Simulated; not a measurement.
The numbers below are computed, except where a source is named.
Problem. Code: a radial shooting solver on a logarithmic mesh with Libxc functionals. Model: scalar-relativistic Kohn-Sham, LB94 model potential, spin-polarised, spherical densities, finite nucleus; open shells are filled with parallel spins first (spin-orbit coupling, left out, can overturn this in heavy ions); Fermi nuclear charge, rms radius of each element as measured or else 0.836 A^(1/3) + 0.57 fm. Response by self-consistent Sternheimer equations with the Hartree and adiabatic LDA kernel, the relativistic mass of each level held fixed and spin-orbit coupling left out. For heavy and open-shell atoms this level of theory can miss by tens of per cent. Estimate the static dipole polarisabilities of Rn ([Rn]) and Pr2+ ([Xe] 4f3) and the C6 coefficients of the three pairs.

Solution. alpha = 32.80 and 11.52 bohr^3; C6 = 396.7 (Rn-Rn), 158.1 (Rn-Pr2+), 67.66 (Pr2+-Pr2+) hartree bohr^6.

Of two timed runs behind this, the shorter took 1.6 s of wall time and the longer 2.2 s, on one thread (processor not recorded).
